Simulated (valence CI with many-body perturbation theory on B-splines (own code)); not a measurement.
**Md⁶¹⁺ in brief**

Method: valence CI with perturbative core correlation (CI+MBPT): four valence electrons over a frozen Dirac-Fock core [Kr], a basis of 7 s, 7 p, 8 d, 6 f, 4 g, 1 h functions for each j, with the one-electron correlation potential Σ1, the two-electron term Σ2, the three-electron term Σ3, Breit, model QED; selected CI, second order for the rest (own B-spline code, finite nucleus).

The last digits are not significant, and no measured levels were compared; by estimate large intervals hold to a few tenths of a per cent, small ones and those within an open d or f shell to about a per cent. The list stops below the first excitations out of the core. Only levels of the ground parity were solved; by the run's estimate the other parity begins above the list, which can be wrong where configurations are misplaced.

Levels are named by their leading jj configuration (3d3/2^4 stands for four electrons in 3d with j = 3/2), which in mixed levels can hold well under half, so a name can repeat and another be missing.

Rates and lifetimes use the calculated energies. Strong lines usually hold to 10 to 20 %, long lifetimes can be off by a factor of two.

Question: What is the ground level?

Answer: (4d3/2^4) J=0, composition 62 % 4d⁴ ³P + 22 % 4d⁴ ⁵D + 16 % 4d⁴ ¹S.

Question: How well does LS coupling describe the low levels?

Answer: Among the lowest 18 levels the leading LS term, summed over configurations, holds 49 % on average. For single configurations the figures are 49 % in LS and 99 % in jj coupling. Terms mix most in the J = 2 level at 793160 cm⁻¹, where the leading one holds 23 %.

Question: What is the ionisation energy?

Answer: 4111 eV; NIST lists 4109 ± 12 eV (theoretical).

Time and hardware: the run behind this took 79 s of wall time on one thread of Arm Neoverse N1. The host was shared with other jobs.
